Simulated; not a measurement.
GaH2(CF3) (CH₂F₃Ga) was relaxed with r2SCAN-D4 (def2-SVP) in these states: charge +1 doublet, neutral singlet. The geometries follow in no particular order.

A:

```tsv
atom	x (Å)	y (Å)	z (Å)
Ga1	0.186	1.013	-0.550
H2	-0.780	2.185	-0.209
H3	1.420	1.100	-1.494
C4	-0.157	-0.748	0.365
F5	-1.460	-0.988	0.627
F6	0.485	-0.737	1.568
F7	0.306	-1.825	-0.308
```

B:

| atom | x (Å) | y (Å) | z (Å) |
| --- | --- | --- | --- |
| Ga1 | -1.446 | 0.034 | -0.225 |
| H2 | -1.876 | -0.751 | 1.018 |
| H3 | -1.452 | 0.856 | -1.518 |
| C4 | 0.960 | -0.052 | 0.128 |
| F5 | 1.221 | -1.159 | 0.748 |
| F6 | 1.060 | 1.013 | 0.877 |
| F7 | 1.533 | 0.060 | -1.028 |

Problem. Judge from the bond lengths which geometry belongs to which state (an estimate).

Solution. A is the neutral singlet (Ga1–C4 2.014 Å, C4–F6 1.363 Å, C4–F7 1.351 Å); B is the charge +1 doublet (Ga1–C4 2.434 Å, C4–F6 1.306 Å, C4–F7 1.295 Å).

Run times: of two timed runs behind this (r2SCAN-D4/def2-SVP relaxation; inputs of 7 atoms), the shorter took 27 s of wall time and the longer 33 s, on 4 threads of Arm Neoverse V1. The hosts were shared, so the times are rough. The program was a development build.
